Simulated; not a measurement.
Task: The mean radii <r> (bohr) of the occupied orbitals of an atom or ion are listed with their occupations. All-electron calculation, scalar-relativistic Kohn-Sham, exchange-only LDA, spin-polarised, spherical densities, point nucleus. Program: a radial shooting solver on a logarithmic mesh with Libxc functionals.

orbital  occ.      <r>
1s up       1  0.01554
1s down     1  0.01554
2s up       1  0.06539
2s down     1  0.06539
2p up       3  0.05969
2p down     3  0.05969
3s up       1   0.1688
3s down     1   0.1688
3p up       3   0.1711
3p down     3   0.1711
3d up       5   0.1551
3d down     5   0.1551
4s up       1   0.3700
4s down     1   0.3700
4p up       3   0.3953
4p down     3   0.3951
4d up       5   0.4138
4d down     5   0.4134
4f up       7   0.4264
4f down     7   0.4249
5s up       1   0.7921
5s down     1   0.7881
5p up       3   0.8830
5p down     3   0.8790
5d up       5    1.031

Name the element and its charge. Open shells, if any, are filled with parallel spins first.

Result: Z = 84, polonium, charge +11: Po11+ in [Xe] 4f14 5d5. The 1s radius gives Z: for a bare nucleus <r> = (2 gamma + 1)/(2Z) with gamma = sqrt(1 - (Z/c)^2), 0.01536 bohr for Z = 84, and screening makes it slightly larger (0.01554 here). The occupations add up to 73, and the charge is Z minus that.

Run time: the run behind this took 0.3 s of wall time on one thread (processor not recorded).
